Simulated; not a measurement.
Cs I, 55 electrons, occupied as [Xe] 6s1. All-electron calculation, non-relativistic Kohn-Sham, r2SCAN, spin-polarised, spherical densities, point nucleus; open shells are filled with parallel spins first (spin-orbit coupling, left out, can overturn this in heavy ions); meta-GGA in the generalised Kohn-Sham scheme; relativity is left out, which matters for an element this heavy. Program: a radial shooting solver on a logarithmic mesh with Libxc functionals.

Unscreened Slater integrals over Kohn-Sham orbitals (eV). They are taken over the spin-up orbitals.

integral      value
F0(6s,6s)    4.1622
F0(6s,5p)    5.2251
G1(6s,5p)   0.28965
F0(6s,5s)    5.2767
G0(6s,5s)   0.15860
F0(6s,4d)    5.4544
G2(6s,4d)  0.089000
F0(5p,5p)    11.659
F2(5p,5p)    6.2590
F0(5p,5s)    12.438
G1(5p,5s)    8.4212
F0(5p,4d)    14.699
F2(5p,4d)    3.9311
G1(5p,4d)    1.1019
G3(5p,4d)    1.0581
F0(5s,5s)    13.428
F0(5s,4d)    16.570
G2(5s,4d)    1.6359
F0(4d,4d)    29.494
F2(4d,4d)    15.031
F4(4d,4d)    10.029

The calculation behind this needed 0.38 s of wall time on one thread (processor not recorded).
